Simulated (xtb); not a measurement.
BeCl₂ (SMILES [Cl][Be][Cl]), singlet, from a rough starting geometry (GFN-xTB shapes and energies of metal compounds can be far from the true ones).

xtb was given this input:
```
$ xtb mol.xyz --gfn 2 --opt vtight --json

# file mol.xyz
3

Be     0.03020105    -0.02556939     0.00807759
Cl     1.25135174     0.32168423    -1.24073198
Cl    -1.27681112    -0.29965030     1.18143978
```

### Question
What does this run give for the total energy at the end of the optimisation, dipole moment, HOMO-LUMO gap?

### Answer

The total energy at the end of the optimisation comes out as -9.8827 Eh and the dipole moment is 0.00 D. The HOMO-LUMO gap comes out as 6.55 eV.
